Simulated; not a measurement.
Reactions of `C[SiH](F)F`.

Isolated molecules relaxed with PBE0-D4/def2-TZVP; ΔE leaves out vibrations. CBS: MP2 limit from def2 TZ/QZ plus the TZ coupled-cluster correction, frozen cores. This one scheme is used for every species. No spin–orbit coupling; open shells (•) take unrestricted orbitals. For Ge outer-core shells are correlated without core-valence functions, which leaves a few kJ/mol of doubt a bond. Scalar relativity is left out up to krypton. Each species was taken in one conformer, which may not be the lowest.

Question: Order these by ΔE at CCSD(T)/CBS, lowest first. (Best estimate.)
A. `C[SiH](F)F` + H₂S → `F[SiH](F)S` + CH₄
B. `C[SiH](F)F` + `[CH3][Ge]([OH])([OH])[OH]` → `C[O][Ge]([CH3])([OH])[OH]` + `F[SiH2]F`
C. `C[SiH](F)F` + `N[SiH](O)O` → `C[SiH](F)N[SiH](O)O` + H–F
D. `C[SiH](F)F` → `CF` + `F[SiH]`
E. `C[SiH](F)F` → `F[Si]F` + CH₄
F. `C[SiH](F)F` + `[SiH3]`• → `C[Si](F)F`• + SiH₄
G. `C[SiH](F)F` → `C[Si]F` + H–F
H. `C[SiH](F)F` + `CN[SiH2]O` → `CN([SiH2]O)[SiH](F)F` + CH₄

Answer: H (-0.82 eV), A (-0.56 eV), F (+0.25 eV), C (+0.76 eV), B (+1.20 eV), E (+1.57 eV), G (+3.66 eV), D (+4.85 eV).

Largest T1 diagnostic: 0.015, for `F[SiH]`.

Wall-clock times of runs on species here: PBE0-D4/def2-TZVP vibrational analysis (16 runs), 1.2 s to 3.3 min each. They ran on 2 to 4 threads of various AMD EPYC and Arm Neoverse processors (where recorded). Some shared hosts; development build.
